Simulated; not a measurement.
Reactions of `C[SiH](O)O[SiH](O)F`.

Gas-phase electronic energies from the program, PBE0-D4/def2-TZVP geometries. CCSD(T)/CBS adds triple-zeta CCSD(T) − MP2 to the extrapolated MP2 energy (def2 sets, frozen cores). This one scheme is used for every species. DFT in def2-TZVPP. Each species was taken in one conformer, which may not be the lowest.

```tsv
reaction	ωB97X-V (kcal/mol)	MP2/CBS(def2) (kcal/mol)
`C[Si@H](O)O[Si@@H](O)F` + `N[SiH](O)F` → `C[Si@H](O)N[Si@@H](O)F` + `O[SiH](O)F`	13.5	13.2
`C[Si@H](O)O[Si@@H](O)F` + `N[Si](O)(F)F` → `O[SiH](F)N[Si](O)(F)F` + `C[SiH](O)O`	14.6	14.7
`C[Si@H](O)O[Si@@H](O)F` + `OCF` → `O[C@@H](F)[Si@H](O)F` + `C[SiH](O)O`	39.9	41.7
`C[Si@H](O)O[Si@@H](O)F` → `O[SiH](O)F` + `C[Si]O`	79.3	81.0
```

Q: Give the CCSD(T)/CBS values in the same order. (Estimate.)

A: The calculation gave: 13.5, 14.7, 41.1, 77.4 kcal/mol.

Largest T1 diagnostic: 0.014, for `C[Si]O`.

Wall times of runs on species here: PBE0-D4/def2-TZVP vibrational analysis (7 runs), 24 s to 1.9 min each. They ran on 2 to 4 threads of AMD EPYC 7R13 (where recorded). Some shared hosts; development build.
